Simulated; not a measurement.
Reactions of C$_{2}$H$_{5}$ClOSi, SMILES `OC(Cl)=C[SiH3]`.

Program: an electronic-structure code. Geometries: PBE0-D4/def2-TZVP. ΔE: electronic, gas phase. CCSD(T)/CBS is the MP2 limit (def2-TZVPP, def2-QZVPP) plus CCSD(T) − MP2 in def2-TZVPP, frozen cores. This one scheme is used for every species, atoms too. Double bonds are as drawn, so ΔE can hold a change between cis and trans. DFT in def2-TZVPP. B3LYP here is the variant with VWN-RPA as its local correlation; programs differ in this. Open shells (•) are unrestricted, without spin–orbit coupling. Spin–orbit coupling would lower the free atoms: a little for C, Cl, O, Si. For Ga, Ge outer-core shells are correlated without core-valence functions, so the limit isn't a true one: a few kJ/mol of doubt a bond, and 10 to 20 or more in all where bonds break to atoms. Scalar relativity is left out up to krypton. One conformer a species, not always the lowest.

```csv
reaction,B3LYP-D4 (kcal/mol),ωB97M-V (kcal/mol),HF/CBS(def2) (kcal/mol),CCSD(T)/CBS(def2) (kcal/mol)
`O/C(Cl)=C/[SiH3]` + `NB(O)Cl` → `NB(Cl)O[SiH3]` + `C=C(O)Cl`,-16.5,-15.6,-22.3,-16.2
`O/C(Cl)=C/[SiH3]` → `O/C=C/[SiH2]Cl`,-36.2,-36.8,-41.8,-37.3
`O/C(Cl)=C/[SiH3]` + `N=[C]1[CH2][GeH2]1` → `[SiH3]/N=[C]1/[CH2][GeH2]1` + `C=C(O)Cl`,-10.1,-8.5,-11.3,-9.1
`O/C(Cl)=C/[SiH3]` → 2 C• + Cl• + 5 H• + O• + Si•,857.9,863.3,611.9,859.8
`O/C(Cl)=C/[SiH3]` → `O[SiH2]/C=C/Cl`,-33.5,-33.4,-38.5,-35.5
`O/C(Cl)=C/[SiH3]` + `OP[SiH3]` → `OP([SiH3])[SiH3]` + `C=C(O)Cl`,-1.6,-0.8,0.2,-1.2
`O/C(Cl)=C/[SiH3]` + CH₃OH → `CO/C=C(\O)Cl` + SiH₄,18.9,20.3,19.0,21.3
`O/C(Cl)=C/[SiH3]` + `C[O][Zn][OH]` → `C[O][Zn][O][SiH3]` + `C=C(O)Cl`,-22.1,-22.0,-30.7,-22.4
`O/C(Cl)=C/[SiH3]` + `[OH][GaH2]` → `[SiH3][O][GaH2]` + `C=C(O)Cl`,-21.1,-20.5,-28.4,-20.7
`O/C(Cl)=C/[SiH3]` + H–F → `F/C(Cl)=C\[SiH3]` + H₂O,4.4,4.4,2.6,5.5
```

Largest T1 diagnostic: 0.017, for `C[O][Zn][OH]`.

Wall-clock times of runs on species here (2 to 12 atoms): PBE0-D4/def2-TZVPP single point (20 runs), 0.15 to 3.5 s each on 2 to 4 threads, plus one NVIDIA H100 GPU for one of the runs; PBE0-D4/def2-TZVP vibrational analysis (13 runs), 0.8 s to 2.4 min each on 2 to 4 threads, plus one NVIDIA H100 GPU for one of the runs. They ran on various AMD EPYC, Arm Neoverse and Intel Xeon processors (where recorded). Some hosts and some GPUs were shared, and the program was a development build.
